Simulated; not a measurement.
Reactions of `[BH2][Al]([CH3])[SiH2]F`.

Gas-phase electronic energies from the program, PBE0-D4/def2-TZVP geometries. CCSD(T)/CBS is the MP2 limit (def2-TZVPP, def2-QZVPP) plus CCSD(T) − MP2 in def2-TZVPP, frozen cores. This one scheme is used for every species, atoms too. For atomizations the MP2-based limit and the directly extrapolated one differ by several kJ/mol either way, and by 10 to 25 for some Ge, Se and Sn compounds, so smaller differences from it don't rank the levels. Functionals use def2-TZVPP. Open shells (•) are unrestricted, without spin–orbit coupling. Spin–orbit coupling would lower the free atoms: a little for Al, B, C, F, Si. Each species was taken in one conformer, which may not be the lowest.

| reaction | r2SCAN-D4 (eV) | PBE-D4 (eV) | PBE0-D4 (eV) |
| --- | --- | --- | --- |
| `[BH2][Al]([CH3])[SiH2]F` + `C[Si](O)(F)S` → `BO[Si](C)(F)S` + `[CH3][AlH][SiH2]F` | -1.67 | -1.57 | -1.61 |
| `[BH2][Al]([CH3])[SiH2]F` → `[BH2][AlH][CH3]` + `F[SiH]` | 2.30 | 2.18 | 2.27 |
| `[BH2][Al]([CH3])[SiH2]F` → Al• + B• + C• + F• + 7 H• + Si• | 41.29 | 41.27 | 40.93 |
| `[BH2][Al]([CH3])[SiH2]F` + `CN([SiH3])[SiH3]` → `F[SiH2]N([SiH3])[SiH3]` + `[BH2][Al]([CH3])[CH3]` | -1.70 | -1.47 | -1.56 |
| `[BH2][Al]([CH3])[SiH2]F` + `NCS` → `F[SiH2]CS` + `[BH2][Al]([CH3])[NH2]` | -1.85 | -1.62 | -1.70 |

Give the CCSD(T)/CBS values in the same order. (An estimate is asked.)

The program gave: -1.68, 2.07, 41.11, -1.75, -1.91 eV.

Largest T1 diagnostic: 0.018, for Al•.

Wall-clock times of runs on species here (3 to 13 atoms): PBE-D4/def2-TZVPP single point (12 runs), 0.45 to 3.4 s each on 2 to 4 threads, plus one NVIDIA H100 GPU for one of the runs; PBE0-D4/def2-TZVP vibrational analysis (11 runs), 3.7 s to 3.6 min each on 2 to 4 threads. They ran on various AMD EPYC, Arm Neoverse and Intel Xeon processors (where recorded). Some hosts and some GPUs were shared with other jobs. The program was a development build.
